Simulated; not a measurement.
Reaction (substitution at a C–Al bond): `[CH3][Al]([CH3])[CH2]F` + `[NH2][Al]([F])[Cl]` → `C[NH][Al]([F])[Cl]` + `[CH3][AlH][CH2]F`

Program: an electronic-structure code. Geometries: PBE0-D4/def2-TZVP. ΔE: electronic, gas phase. CCSD(T)/CBS is the MP2 limit (def2-TZVPP, def2-QZVPP) plus CCSD(T) − MP2 in def2-TZVPP, frozen cores. Functionals use def2-TZVPP. B3LYP here is the variant with VWN-RPA as its local correlation; programs differ in this. Each species was taken in one conformer, which may not be the lowest.

```
             level  ΔE (kJ/mol)  difference from CCSD(T)/CBS
            PBE-D4         87.8                         -3.5
         revPBE-D4         84.4                         -6.9
          B3LYP-D4         86.3                         -5.0
        r2SCANh-D4         93.1                          1.8
      CAM-B3LYP-D4         86.0                         -5.3
              BLYP         85.7                         -5.6
            r2SCAN         93.2                          1.9
           r2SCAN0         92.3                          1.0
      MP2/def2-SVP         74.1                        -17.2
     HF/def2-TZVPP         77.7                        -13.6
    MP2/def2-TZVPP         92.4                          1.1
SCS-MP2/def2-TZVPP         85.7                         -5.6
CCSD(T)/def2-TZVPP         87.9                         -3.4
     HF/def2-QZVPP         77.8                        -13.5
SCS-MP2/def2-QZVPP         87.9                         -3.4
      HF/CBS(def2)         77.8                        -13.5
       CCSD(T)/CBS         91.3                            0
```

Largest T1 diagnostic among the species: 0.011.

Leaving LDA and LC-ωPBE aside and taking each functional with its dispersion term where it has one, the values, not all of them listed here, spread over 9.5 kJ/mol, from B97M-V to r2SCAN-D4. In def2-TZVPP, CCSD(T) changes the Hartree–Fock value by +10.2 kJ/mol (the triples alone add +1.0 kJ/mol) and MP2 changes it by +14.8 kJ/mol.

CCSD(T)/CBS has its own doubt, a few kJ/mol and more with outer-core shells, so smaller differences from it don't rank the levels.

Wall-clock times of runs on species here (6 to 13 atoms): revPBE-D4/def2-TZVPP single point (4 runs), 1.4 to 2.5 s each; LC-wPBE/def2-TZVPP single point (2 runs), 2.2 to 3.1 s each; CCSD(T)/def2-SVP single point (4 runs), 1.3 to 5.5 s each; r2SCANh-D4/def2-TZVPP single point (4 runs), 3.7 to 6.5 s each; MP2/def2-QZVPP single point (4 runs), 9 to 21 s each; PBE0-D4/def2-TZVP vibrational analysis (4 runs), 56 s to 2.6 min each. They ran on 2 to 4 threads of Arm Neoverse V2 (where recorded). Some hosts were shared with other jobs. The program was a development build.
